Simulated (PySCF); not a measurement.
These 8 structures share the formula C7H10O2. The calculation used PBE0-D3(BJ)/def2-SVP geometry optimisation, gas phase in PySCF 2.14.0. Energies are electronic, without zero-point or thermal terms, for one conformer each. No frequencies were run at this level. Point groups hold within 0.08 Å.

Question: Rank from lowest to highest electronic energy at this level (kcal/mol).
A. `[CH3:1][CH2:2][CH2:3][C:4]#[C:5][C:6](=[O:7])[O:8][CH3:9]` with C1–C2–C3–C4 62°, C5–C6–O8–C9 179° (methyl 2-hexynoate)
B. `[CH2:1]=[C:2]1[CH2:3][CH2:4][C@@H:5]([O:6][CH:7]=[O:8])[CH2:9]1` with C4–C5–O6–C7 -130°, C5–O6–C7–O8 0°, C1–C2–C3–C4 166°, C2–C3–C4–C5 33°, C3–C4–C5–O6 -160°, C4–C5–C9–C2 31°
C. `[CH3:1][C:2](=[O:3])[O:4][C@@H:5]1[CH2:6][C:7]12[CH2:8][CH2:9]2` with C1–C2–O4–C5 -179°, C2–O4–C5–C6 148°
D. `[O:1]=[CH:2][C@:3]12[CH2:4][CH2:5][C@H:6]([CH2:7][CH2:8]1)[O:9]2` with O1–C2–C3–C4 100°
E. `[CH2:1]=[CH:2][O:3][C:4](=[O:5])[CH2:6][C:7](=[CH2:8])[CH3:9]` with C1–C2–O3–C4 180°, C2–O3–C4–O5 0°, O3–C4–C6–C7 -174°, C4–C6–C7–C8 114°
F. `[CH2:1]=[CH:2][C:3](=[CH2:4])[C@H:5]([CH:6]=[O:7])[O:8][CH3:9]` with C1–C2–C3–C4 -171°, C2–C3–C5–C6 -83°, C3–C5–C6–O7 85°, C3–C5–O8–C9 -80°
G. `[CH2:1]=[C:2]1[CH2:3][C@@H:4]([C:5](=[O:6])[OH:7])[C@@H:8]1[CH3:9]` with C3–C4–C5–O6 9°, C4–C5–O7–H -177°, C1–C2–C3–C4 -155°, C2–C3–C4–C5 -134°, C3–C4–C8–C9 139°, C1–C2–C8–C4 155°
H. `[CH3:1]/[CH:2]=[C:3]([CH3:4])/[CH:5]=[CH:6]\[C:7](=[O:8])[OH:9]` with C2–C3–C5–C6 -173°, C5–C6–C7–O8 -159°, C6–C7–O9–H 179°

Answer: B (0.0), D (2.3), G (3.7), H (5.3), E (15.9), C (24.7), A (32.3), F (44.4).

As drawn, the lowest has a C(=O)–O unit, which the highest lacks. Neighbours under 2.5 kcal/mol apart (C=C1CC[C@@H](OC=O)C1 and O=C[C@]12CC[C@H](CC1)O2; O=C[C@]12CC[C@H](CC1)O2 and C=C1C[C@@H](C(=O)O)[C@@H]1C; C=C1C[C@@H](C(=O)O)[C@@H]1C and C/C=C(C)/C=C\C(=O)O) can change places with a better method, another conformer or zero-point energy.

```
                     SMILES      E (Eh)  E rel (kcal/mol)  dipole (D)  point group       A, B, C (MHz)
       C=C1CC[C@@H](OC=O)C1  -422.42208               0.0        1.86           C1  3977, 907.8, 825.6
    O=C[C@]12CC[C@H](CC1)O2  -422.41840               2.3        2.98           C1    3157, 1463, 1294
C=C1C[C@@H](C(=O)O)[C@@H]1C  -422.41611               3.7        1.65           C1   2935, 1159, 899.5
        C/C=C(C)/C=C\C(=O)O  -422.41362               5.3        3.32           C1  4375, 775.6, 681.0
           C=COC(=O)CC(=C)C  -422.39681              15.9        1.42           C1  4675, 746.9, 701.0
      CC(=O)O[C@@H]1CC12CC2  -422.38270              24.7        1.61           C1    3111, 1171, 1002
              CCCC#CC(=O)OC  -422.37058              32.3        2.03           C1  4622, 604.7, 549.9
       C=CC(=C)[C@H](C=O)OC  -422.35127              44.4        2.68           C1    1945, 1398, 1034
```

Q: As an exercise, what shares would exp(−E/RT) give at 1000 K from these electronic energies alone (no entropy, no degeneracies)?

A: RT = 1.987 kcal/mol: C=C1CC[C@@H](OC=O)C1 65.2 %, O=C[C@]12CC[C@H](CC1)O2 20.4 %, C=C1C[C@@H](C(=O)O)[C@@H]1C 9.9 %, C/C=C(C)/C=C\C(=O)O 4.5 %, C=COC(=O)CC(=C)C under 0.1 %, CC(=O)O[C@@H]1CC12CC2 under 0.1 %, CCCC#CC(=O)OC under 0.1 %, C=CC(=C)[C@H](C=O)OC under 0.1 %.

Timing: 8 timed runs behind this (PBE0-D3(BJ)/def2-SVP geometry optimisation; inputs of 19 atoms) took 75 s to 13 min of wall time each (median 3.4 min), on one thread (processor not recorded).
